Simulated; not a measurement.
Results of a calculation; reference values are marked as such.
Question: The fermium ion Fm11+ is in [Hg] 5f6 6p3. Level of theory: scalar-relativistic Kohn-Sham, BLYP, spin-polarised, spherical densities, finite nucleus; Fermi nuclear charge, rms radius of each element as measured or else 0.836 A^(1/3) + 0.57 fm (a radial shooting solver on a logarithmic mesh with Libxc functionals). Open shells are filled with parallel spins first. One electron is removed from 5f, 6s, 6p, 5d in turn, with full relaxation. Which removal costs least, and what does each cost?

Answer: 6p 193.75 eV; 5f 199.07 eV; 6s 235.13 eV; 5d 335.32 eV. The 6p electron leaves first.

Time and hardware: 5 timed runs behind this needed 0.4 to 0.41 s of wall time each (median 0.4 s), on one thread (processor not recorded).
